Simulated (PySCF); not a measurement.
## Electron correlation in Po (polonium, neutral)

[Xe] 4f14 5d10 6s2 6p3 7s1, high-spin 5S determinant (an excited configuration). Computed with PySCF 2.14 in aug-cc-pVQZ-PP with ECP60MDF (7s7p5d3f2g, 92 functions), with scalar relativity through the core potential. Frozen: 5s2 5p6 5d10; 6 electrons correlated.

| level | correlation energy (mhartree) |
| --- | --- |
| CCSD | -78.12 |
| (T) | -2.82 |
| CCSD(T) | -80.94 |

Diagnostics: T1 = 0.013, D1 = 0.0445, largest double amplitude 0.030.

Spin-orbit coupling is strong in this species (close to jj coupling), so the high-spin LS determinant is a model state, not a physical level. The outer electron is Rydberg-like, and this basis confines it to a smaller radius and binds it less than a complete one would.

Cost of the coupled-cluster step: about 21 core-seconds, for 6 correlated electrons.

Spin-orbit coupling is strong in this species, so the high-spin LS determinant is a model state.
